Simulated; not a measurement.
Results of a calculation; reference values are marked as such.
Task: Lr83+, 20 electrons, occupied as [Ar] 3d2 (the NIST ground configuration). Code: a radial shooting solver on a logarithmic mesh with Libxc functionals. Model: Dirac Kohn-Sham, exchange-only PBE, spin-unpolarised, spherical densities, finite nucleus; open shells fill j = l - 1/2 first; Fermi nuclear charge, rms radius 5.95 fm (estimated from 0.836 A^(1/3) + 0.57 fm).

Spin-orbit splittings of the eigenvalues, e(l+1/2) - e(l-1/2), with zeta = 2 splitting/(2l+1) and mean radii in bohr:

| shell | occ. | splitting (eV) | zeta (eV) | <r> j=l-1/2 | <r> j=l+1/2 |
|---|---|---|---|---|---|
| 2p | 6 | 6914 | 4609 | 0.03710 | 0.04872 |
| 3p | 6 | 1833 | 1222 | 0.1093 | 0.1274 |
| 3d | 2 | ? | ? | 0.1081 | 0.1133 |

Estimate the 3d splitting.

Result: 364.1 eV (zeta = 145.6 eV).

Time and hardware: the calculation behind this needed 0.05 s of wall time on one thread (processor not recorded).
